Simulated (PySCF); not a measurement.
BrHg (SMILES [Br][Hg]), doublet, geometry from GFN2-xTB (such geometries of metal compounds can be far from the true shape) (the spin is typed, not shown lowest) (core potentials on Hg).

PySCF was given this input:
```python
from pyscf import gto, scf, dft, solvent

mol = gto.M(
    atom='''
Hg   -0.00000000   -0.00000000   -0.91497501
Br    0.00000000    0.00000000    2.09137145
''',
    basis='def2-svp',
    ecp={'Hg': 'def2-svp'},
    spin=1,
    verbose=4,
)

mf = dft.UKS(mol)
mf.xc = 'b3lyp'
mf = mf.PCM()
mf.with_solvent.method = 'IEF-PCM'
mf.with_solvent.eps = 7.4257
mf.kernel()
```

### Question
What does this run give for the HOMO energy, total energy, dipole moment, nuclear repulsion energy, Mulliken (on the basis functions themselves) charges in atom order?

### Answer

- HOMO energy: -6.73 eV
- total energy: -2727.4321 Eh
- dipole moment: 5.47 D
- nuclear repulsion energy: 123.2140 Eh
- Mulliken (on the basis functions themselves) charges in atom order: Hg1 0.35, Br2 -0.35

These values belong to the state on which the SCF converged, which isn't shown to be the lowest.
